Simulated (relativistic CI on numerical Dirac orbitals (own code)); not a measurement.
## Energy levels of Md³⁹⁺

These numbers are calculated, not measured: Dirac-Coulomb-Breit CI, orbitals from a KLI potential per configuration, model QED (radiative potential, 1s self-energy scaled to tabulated hydrogen-like ionisation energies), unscaled Slater integrals (own radial code, finite nucleus).

Configuration list (outside the closed core [Kr]): 4d10 4f14 5s2, 4d10 4f14 5s 5p, 4d10 4f14 5s 5d, 4d10 4f14 5s 5f, 4d10 4f14 5p 5d, 4d10 4f14 5s 5g, 4d10 4f13 5s2 5p, 4d10 4f13 5s2 5d, 4d10 4f14 5s 6s, 4d10 4f14 5p 5g, 4d10 4f14 5d 5f, 4d10 4f14 5s 6p, 4d10 4f13 5s2 5f, 4d10 4f14 5s 6d, 4d9 4f14 5s2 5p, 4d10 4f13 5s2 6s, 4d10 4f14 5s 6f, 4d10 4f14 5p2, 4d10 4f13 5p3, 4d10 4f13 5p2 5d, 4d10 4f14 5d2, 4d10 4f13 5p 5d2, 4d10 4f13 5d3, 4d10 4f14 5f2, 4d10 4f13 5p 5f2, 4d10 4f13 5d 5f2, 4d10 4f14 5p 5f, 4d10 4f13 5p2 5f, 4d10 4f13 5p 5d 5f, 4d10 4f14 5g2, 4d10 4f13 5p 5g2, 4d10 4f13 5d 5g2, 4d10 4f14 5d 5g, 4d10 4f13 5p 5d 5g, 4d10 4f13 5d2 5g. Double excitations out of closed p, d and f shells are left out; levels of such configurations are missing from the list, as are those of other unlisted configurations, and high levels can miss mixing partners. These lack a partner that the ground configuration has and come out too high: 4d9 4f14 5s2 5p, 4d10 4f13 5s2 6s, 4d10 4f13 5s2 5f.

| No. | Configuration | Term | J | E (eV) | % | Landé g | Lifetime (s) | jj configuration (%) |
| --- | --- | --- | --- | --- | --- | --- | --- | --- |
| 1 | 4d10 4f14 5s2 | 1S | 0 | 0.000 | 100 |  |  | closed (100) |
| 2 | 4d10 4f14 5s 5p | 3P° | 0 | 78.176 | 100 |  |  | 5s 5p1/2 (100) |
| 3 | 4d10 4f14 5s 5p | 3P° | 1 | 84.444 | 72 | 1.356 | 3.65e-11 | 5s 5p1/2 (100) |
| 4 | 4d10 4f14 5p2 | 3P | 0 | 176.375 | 69 |  | 6.65e-12 | 5p1/2^2 (99) |
| 5 | 4d10 4f14 5s 5p | 3P° | 2 | 215.742 | 100 | 1.497 | 6.95e-08 | 5s 5p3/2 (100) |
| 6 | 4d10 4f14 5s 5p | 1P° | 1 | 228.079 | 72 | 1.136 | 6.38e-13 | 5s 5p3/2 (99) |
| 7 | 4d10 4f14 5p2 | 3P | 1 | 307.925 | 100 | 1.498 | 8.34e-13 | 5p1/2 5p3/2 (100) |
| 8 | 4d10 4f14 5p2 | 1D | 2 | 309.289 | 64 | 1.161 | 1.30e-12 | 5p1/2 5p3/2 (97) |
| 9 | 4d10 4f13 5s2 5p | 3D | 3 | 337.227 | 56 | 1.201 | 1.05e-08 | 4f7/2^7 5p1/2 (100) |
| 10 | 4d10 4f13 5s2 5p | 3G | 4 | 337.808 | 43 | 1.075 | 6.04e-03 | 4f7/2^7 5p1/2 (100) |
| 11 | 4d10 4f14 5s 5d | 3D | 1 | 354.721 | 100 | 0.496 | 4.74e-13 | 5s 5d3/2 (100) |
| 12 | 4d10 4f14 5s 5d | 3D | 2 | 357.064 | 56 | 1.071 | 5.52e-13 | 5s 5d3/2 (74) |
| 13 | 4d10 4f13 5s2 5p | 3G | 3 | 357.502 | 75 | 0.815 | 9.31e-08 | 4f5/2^5 4f7/2^8 5p1/2 (100) |
| 14 | 4d10 4f13 5s2 5p | 3F | 2 | 359.687 | 33 | 0.942 | 1.92e-12 | 4f5/2^5 4f7/2^8 5p1/2 (77) |
| 15 | 4d10 4f14 5s 5d | 3D | 3 | 379.545 | 100 | 1.330 | 1.65e-12 | 5s 5d5/2 (100) |
| 16 | 4d10 4f14 5s 5d | 1D | 2 | 385.100 | 71 | 1.053 | 1.47e-12 | 5s 5d5/2 (95) |
| 17 | 4d10 4f14 5p 5d | 3F° | 2 | 438.123 | 75 | 0.757 | 9.93e-12 | 5p1/2 5d3/2 (100) |
| 18 | 4d10 4f14 5p2 | 3P | 2 | 447.028 | 63 | 1.313 | 4.30e-13 | 5p3/2^2 (98) |
| 19 | 4d10 4f14 5p 5d | 3D° | 1 | 450.309 | 52 | 0.824 | 3.66e-13 | 5p1/2 5d3/2 (100) |
| 20 | 4d10 4f14 5p2 | 1S | 0 | 453.169 | 68 |  | 4.79e-13 | 5p3/2^2 (99) |
| 21 | 4d10 4f14 5p 5d | 3P° | 2 | 469.561 | 48 | 1.282 | 1.54e-12 | 5p1/2 5d5/2 (100) |
| 22 | 4d10 4f14 5p 5d | 3F° | 3 | 469.877 | 51 | 1.109 | 2.05e-12 | 5p1/2 5d5/2 (98) |
| 23 | 4d10 4f13 5s2 5p | 3G | 5 | 474.592 | 100 | 1.194 | 6.73e-08 | 4f7/2^7 5p3/2 (100) |
| 24 | 4d10 4f13 5s2 5p | 1D | 2 | 475.281 | 53 | 1.057 | 2.08e-09 | 4f7/2^7 5p3/2 (99) |
| 25 | 4d10 4f13 5s2 5p | 1F | 3 | 476.721 | 43 | 1.134 | 9.67e-09 | 4f7/2^7 5p3/2 (100) |
| 26 | 4d10 4f13 5s2 5p | 3F | 4 | 478.319 | 72 | 1.175 | 6.41e-08 | 4f7/2^7 5p3/2 (100) |
| 27 | 4d10 4f13 5s2 5p | 3D | 1 | 493.462 | 100 | 0.489 | 3.13e-09 | 4f5/2^5 4f7/2^8 5p3/2 (100) |
| 28 | 4d10 4f13 5s2 5p | 3G | 4 | 495.732 | 53 | 1.031 | 6.62e-08 | 4f5/2^5 4f7/2^8 5p3/2 (100) |
| 29 | 4d10 4f13 5s2 5p | 3F | 2 | 497.086 | 54 | 0.865 | 5.35e-09 | 4f5/2^5 4f7/2^8 5p3/2 (99) |
| 30 | 4d10 4f13 5s2 5p | 3F | 3 | 498.357 | 49 | 0.990 | 4.98e-08 | 4f5/2^5 4f7/2^8 5p3/2 (100) |

Energies count from the lowest computed level; ° marks odd parity; lifetimes are radiative, by E1, M1, E2, M2, E3 decay to levels of this space only; some are left blank where a channel outside the calculation adds to the decay or the decay crosses a small, uncertain gap. Filled j subshells are mostly left out of the jj labels.

The mean weight of the leading LS term, summed over parents, in these 30 levels is 70 %, and that of the leading jj configuration (from the same eigenvectors) 98 %, so jj coupling describes them better and the LS labels are nominal.

At this charge energies of transitions that change n are usually good to better than 1 %, and those within a shell (Δn = 0) to a few per cent.

LS names give the leading component of a level, which can be under half, so a name can repeat, a term be missing and a line seem to break the LS rules.

The run behind this took 17 s (wall time) on one thread of Intel Xeon Platinum 8375C (Ice Lake). The host was shared with other jobs, which can slow a run.
